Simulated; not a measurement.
Input:

Input:
```yaml
crystal:
  periodic: [false, false, false]
  atoms:
    - {symbol: In, position_ang: [0.31311130, -0.00154110, 0.37595852]}
    - {symbol: Cl, position_ang: [1.11286356, 0.35742091, -1.84301345]}
    - {symbol: Cl, position_ang: [-2.01536082, -0.35297892, 0.75936830]}
basis:
  gaussian:
    orbitals: def2-TZVPD
hamiltonian:
  xc: {name: B3LYP}
total_charge: -1
```

Problem. Which total energy does the run end on?

Solution. -1110.85744 Eh (B3LYP/def2-TZVPD). The basis has 148 functions.

This state (charge -1, singlet) is run at the relaxed geometry of the species with charge 0 and multiplicity 2.
